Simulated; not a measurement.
Species: CH₃BNO, SMILES `N[B-]C=O` (charge -1, multiplicity 1).

Problem. Give a relaxed geometry from PBE0-D3(BJ)/def2-TZVPD.

Solution. Several could match; the one computed here: the end point of this relaxation (other conformers can exist; outside a Z-matrix the atoms follow the SMILES, hydrogens last).
Z-matrix (Å, degrees):
```
B
N 1 1.4064
H 2 1.0029 1 123.17
H 2 1.0164 3 112.47 1 -176.51
C 1 1.5113 2 125.69 3 176.66
O 5 1.2506 1 133.23 2 98.79
H 5 1.1389 6 116.74 1 -169.61
```
